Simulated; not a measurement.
All-electron atom: Rf in [Rn] 5f14 6d2 7s2 (the NIST ground configuration). All-electron calculation, scalar-relativistic Kohn-Sham, r2SCAN, spin-polarised, spherical densities, finite nucleus; open shells are filled with parallel spins first (spin-orbit coupling, left out, can overturn this in heavy ions); meta-GGA in the generalised Kohn-Sham scheme; Fermi nuclear charge, rms radius 5.95 fm (estimated from 0.836 A^(1/3) + 0.57 fm); hard spherical wall at 10 bohr. Program: a radial shooting solver on a logarithmic mesh with Libxc functionals.

Normalised radial functions P(r) = r R(r), r in bohr:

r            6p up  6d down    7p up
0.0009106   0.0032   0.0000   0.0009
0.001244    0.0052   0.0000   0.0014
0.001713    0.0086   0.0000   0.0023
0.00234     0.0137   0.0001   0.0036
0.003223    0.0222   0.0003   0.0059
0.004403    0.0349   0.0006   0.0092
0.006016    0.0538   0.0012   0.0142
0.008284    0.0814   0.0028   0.0215
0.01132     0.1163   0.0060   0.0307
0.01559     0.1557   0.0127   0.0412
0.02129     0.1844   0.0251   0.0487
0.02932     0.1776   0.0472   0.0469
0.04006     0.1038   0.0790   0.0274
0.05473    -0.0456   0.1137  -0.0121
0.07536    -0.2128   0.1284  -0.0563
0.103      -0.2382   0.0852  -0.0628
0.1418     -0.0057  -0.0342  -0.0012
0.1937      0.3037  -0.1572   0.0804
0.2668      0.2643  -0.1446   0.0688
0.3644     -0.2137   0.0544  -0.0584
0.4979     -0.5143   0.2533  -0.1337
0.6856     -0.0790   0.1892  -0.0094
0.9367      0.6602  -0.1306   0.1807
1.29        0.9784  -0.4678   0.2070
1.762       0.7470  -0.6172   0.0151
2.427       0.3496  -0.5873  -0.2749
3.315       0.1058  -0.4628  -0.4813
4.529       0.0184  -0.3075  -0.5096
6.238       0.0014  -0.1515  -0.3596
8.521       0.0000  -0.0409  -0.1307

6p up: eigenvalue -34.594 eV, 4 radial nodes at r = 0.0504, 0.143, 0.322, 0.709 bohr, <r> = 1.47 bohr, 90 % of the charge inside 2.13 bohr. 6d down (empty): eigenvalue -1.103 eV, 3 radial nodes at r = 0.131, 0.340, 0.837 bohr, <r> = 2.81 bohr, 90 % of the charge inside 4.64 bohr. 7p up (empty): eigenvalue -0.972 eV, 5 radial nodes at r = 0.0503, 0.142, 0.321, 0.696, 1.79 bohr, <r> = 4.62 bohr, 90 % of the charge inside 6.71 bohr.

Run time: the calculation behind this took 0.45 s on one thread of Arm Neoverse N1. The host was shared, so the time is rough.
